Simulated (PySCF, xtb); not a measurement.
C2H5FO2Si, SMILES OC([Si@@H](F)C)=O. Other conformers were not sampled.

Harmonic wavenumbers (cm⁻¹) from GFN2-xTB (xtb) at its own minimum, in rising order: 24, 109, 120, 136, 189, 298, 430, 466, 619, 639, 676, 702, 750, 803, 834, 851, 1116, 1210, 1367, 1461, 1468, 1760, 2356, 3023, 3043, 3048, 3381.

Problem. What does PySCF with PBE-D3(BJ)/def2-SVP give at its own minimum? (An estimate is asked for; the answer gives what the named calculation found.)

Solution. 39, 120, 148, 170, 232, 296, 407, 475, 646, 677, 703, 742, 748, 810, 852, 908, 1126, 1217, 1299, 1375, 1379, 1745, 2192, 2982, 3086, 3091, 3532. Paired by order, the mean absolute difference is 41 cm⁻¹ and the zero-point energies are 44.1 and 44.3 kcal/mol.
